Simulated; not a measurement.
One composition, many first guesses: [ZnH2]+. Multiplicity 2 throughout.

Atoms are numbered as in this geometry, which each start damages in one way:

```xyz
3

Zn     0.0000     0.0000     0.0000
H      0.2464    -1.4780     0.0797
H     -0.2464     1.4780    -0.0797
```
Charge +1, spin multiplicity 2.

Level of theory: frozen-core CCSD(T)/def2-TZVP, unrestricted.

|  | start | first stationary point | final structure | point group | ΔE (kcal/mol) |
|---|---|---|---|---|---|
| A | bond Zn1-H3 stretched by 1.4 A | saddle of order 2 (D∞h; mode on H; against the end: sorted bond angles differing by up to 28°) | same bonds | C2v | 0.0 |
| B | every atom displaced at random, sigma 0.40 A | minimum | same bonds | C2v | 0.0 |
| C | every atom displaced at random, sigma 0.20 A | minimum | same bonds | C2v | 0.0 |
| D | every atom displaced at random, sigma 0.10 A | minimum | same bonds | C2v | 0.0 |
| E | all coordinates scaled by 0.88 | saddle of order 2 (D∞h; mode on H; against the end: sorted bond angles differing by up to 28°) | same bonds | C2v | 0.0 |
| F | bond Zn1-H2 stretched by 1.4 A | saddle of order 2 (D∞h; mode on H; against the end: sorted bond angles differing by up to 28°) | same bonds | C2v | 0.0 |
| G | every atom displaced at random, sigma 0.30 A | minimum | same bonds | C2v | 0.0 |
| H | all coordinates scaled by 1.25 | saddle of order 2 (D∞h; mode on H; against the end: sorted bond angles differing by up to 28°) | same bonds | C2v | 0.0 |

A symmetric start tends to keep its symmetry and may stop on a saddle point; such points were followed down their imaginary modes. ΔE is the electronic energy of the final structure above the lowest one found. Bonds are judged by distance (1.2 times the sum of covalent radii, 1.32 for bridging hydrogen, 1.5 where pieces are held stiffly; atoms across a flat four-ring of two O, N, S or halogen bridges, and doubly bridged s-block atoms, are not joined). An optimiser finds the nearest stationary point, so a lower structure may exist.
<S²> of the reference determinant is 0.91 against 0.75 for a pure state. Frozen core orbitals: 5, fewer than the noble-gas cores hold. The multiplicity was held at 2; other spin states were not compared, and one may lie lower.
